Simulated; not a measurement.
These are the eigenvalues of the occupied orbitals of an atom or ion with whole-number occupations (eV). Method: Dirac Kohn-Sham, BLYP, spin-unpolarised, spherical densities, finite nucleus; Fermi nuclear charge, rms radius of each element as measured or else 0.836 A^(1/3) + 0.57 fm; computed with a radial shooting solver on a logarithmic mesh with Libxc functionals.

1s1/2: -170436.9
2s1/2: -34812.03
2p1/2: -33874.01
2p3/2: -25480.65
3s1/2: -10049.47
3p1/2: -9599.616
3p3/2: -7586.466
3d3/2: -6882.527
3d5/2: -6518.668
4s1/2: -3589.306
4p1/2: -3373.321
4p3/2: -2800.776
4d3/2: -2463.274
4d5/2: -2365.280
4f5/2: -1924.307
4f7/2: -1895.455
5s1/2: -1652.493
5p1/2: -1554.851
5p3/2: -1369.377
5d3/2: -1220.036

Which element is it, and in what charge state? The configuration may be excited.

Answer. Z = 107, bohrium, charge +36: Bh36+ in [Kr] 4d10 4f14 5s2 5p(1/2: 2, 3/2: 3) 5d(3/2: 4, 5/2: 0). The list shows which subshells hold electrons but not how many an open one holds; the 1s level, -6263.4 hartree, gives Z - s = 111.9 by -(Z - s)^2/2, which with screening and relativity narrows Z to a few neighbours, and the depths of the outer levels then fix element, charge and occupations together.

Time and hardware: the run behind this needed 0.1 s of wall time on one thread (processor not recorded).
